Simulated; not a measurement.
Reaction (ligand exchange at the Si–C bond): `C[SiH2]C(F)Br` + `C[NH][AlH2]` → `C[SiH2][N](C)[AlH2]` + `FCBr`

Calculated with an electronic-structure code (gas phase, PBE0-D4/def2-TZVP geometries, no zero-point term in ΔE). CCSD(T)/CBS adds triple-zeta CCSD(T) − MP2 to the extrapolated MP2 energy (def2 sets, frozen cores). DFT in def2-TZVPP. B3LYP here is the variant with VWN-RPA as its local correlation; programs differ in this. For Br outer-core shells are correlated without core-valence functions, which leaves a few kJ/mol of doubt a bond. Scalar relativity is left out up to krypton. One conformer a species, not always the lowest.

```
             level  ΔE (kcal/mol)  difference from CCSD(T)/CBS
            PBE-D4          -13.2                          2.0
           PBE0-D4          -14.5                          0.7
          B3LYP-D4          -14.9                          0.3
           ωB97M-V          -14.9                          0.3
            B2PLYP          -15.1                          0.1
               PBE          -12.6                          2.6
              PBE0          -14.0                          1.2
             B3LYP          -14.0                          1.2
     HF/def2-TZVPP          -17.0                         -1.8
   CCSD/def2-TZVPP          -15.9                         -0.7
CCSD(T)/def2-TZVPP          -15.8                         -0.6
    MP2/def2-QZVPP          -16.3                         -1.1
SCS-MP2/def2-QZVPP          -16.3                         -1.1
      HF/CBS(def2)          -17.3                         -2.1
     MP2/CBS(def2)          -15.9                         -0.7
    CCSD/CBS(def2)          -15.3                         -0.1
       CCSD(T)/CBS          -15.2                            0
```

Largest T1 diagnostic among the species: 0.012.

The D4 term adds −0.9 kcal/mol with B3LYP and −0.5 kcal/mol with PBE0; it sums over pairs of atoms, weighted by their polarisabilities, and B3LYP, whose exchange is more repulsive, gets the larger term. From PBE to PBE0 (25 % exact exchange), in def2-TZVPP and without D4, ΔE moves by −1.4 kcal/mol.

CCSD(T)/CBS has its own doubt, a few kJ/mol and more with outer-core shells, so smaller differences from it don't rank the levels.

Wall-clock times of runs on species here (5 to 15 atoms): PBE-D4/def2-TZVPP single point (4 runs), 0.8 to 4.3 s each on 2 to 4 threads; B97M-V/def2-TZVPP single point (2 runs), 2.6 to 7 s each on 2 threads; B3LYP-D4/def2-TZVPP single point (4 runs), 1.1 to 9.6 s each on 2 to 4 threads; wB97M-V/def2-TZVPP single point (4 runs), 2.9 to 21 s each on 2 to 4 threads; CCSD(T)/def2-TZVPP single point (4 runs), 3.2 s to 16 min each on 2 to 4 threads, plus one NVIDIA H100 GPU for one of the runs; PBE0-D4/def2-TZVP vibrational analysis (2 runs), 14 to 86 s each on 2 threads. They ran on AMD EPYC 7R13 or Arm Neoverse V2 (where recorded). Some hosts and some GPUs were shared, so the times are rough. The program was a development build.
